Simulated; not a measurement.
Species: Cu2+. Configuration: [Ne] 3s2 3p4 3d9 4f2 (not the ground configuration). All-electron calculation, scalar-relativistic Kohn-Sham, SCAN, spin-polarised, spherical densities, finite nucleus; open shells are filled with parallel spins first; meta-GGA in the generalised Kohn-Sham scheme; Fermi nuclear charge, rms radius 3.8823 fm. Program: a radial shooting solver on a logarithmic mesh with Libxc functionals.

X-ray form factor f0, the Fourier transform of the density (f0(0) = 27):

| sin(theta)/lambda (1/angstrom) | f0 (electrons) |
|---|---|
| 0.05 | 26.008 |
| 0.1 | 24.385 |
| 0.15 | 23.173 |
| 0.2 | 22.017 |
| 0.25 | 20.693 |
| 0.3 | 19.248 |
| 0.4 | 16.339 |
| 0.5 | 13.744 |
| 0.6 | 11.630 |
| 0.8 | 8.790 |
| 1 | 7.227 |
| 1.25 | 6.092 |
| 1.5 | 5.249 |
| 2 | 3.785 |

Run time: the calculation behind this took 0.16 s of wall time on one thread (processor not recorded).
